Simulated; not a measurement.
The numbers below are computed, except where a source is named.
Q: Ionisation of the bohrium ion Bh4+, [Rn] 5f14 6d3, to [Rn] 5f14 6d2 as the strength of local exchange is varied. Level of theory: scalar-relativistic Kohn-Sham, Slater X-alpha exchange (alpha = 2/3 is LDA exchange), no correlation, spin-unpolarised, spherical densities, finite nucleus; Fermi nuclear charge, rms radius 5.97 fm (estimated from 0.836 A^(1/3) + 0.57 fm) (a radial shooting solver on a logarithmic mesh with Libxc functionals).

alpha  E(Bh4+) (hartree)  exchange (hartree)  IE (eV)  -e of the level emptied (eV)  <r> of it (bohr)
0.619        -41402.4702           -549.9341   46.241                   40.306 (6d)             1.845
0.667        -41445.6252           -593.2115   47.098                   41.126 (6d)             1.828
0.786        -41552.8129           -700.8955   49.264                   43.205 (6d)             1.789
0.891        -41647.6259           -796.3749   51.225                   45.091 (6d)             1.757
?            -41505.9397           -653.7716   48.310                   42.289 (6d)             1.806

Which alpha was used in the last row?

A: alpha = 0.734. NIST Atomic Spectra Database: 49.0 +/- 0.5 eV (semi-empirical). The Delta-SCF value meets it near alpha = 0.77. Spin polarisation and multiplet splitting are left out, so open shells lie too high by an amount that depends on their filling. Spin-orbit splitting is averaged out at the scalar-relativistic level.

Beside tabulated values, note that spin-unpolarised runs miss the spin-polarisation part of the exchange energy of open shells, and scalar-relativistic runs lack spin-orbit coupling.

Cost: 10 timed runs behind this took 0.15 to 0.16 s of wall time each (median 0.15 s), on one thread (processor not recorded).
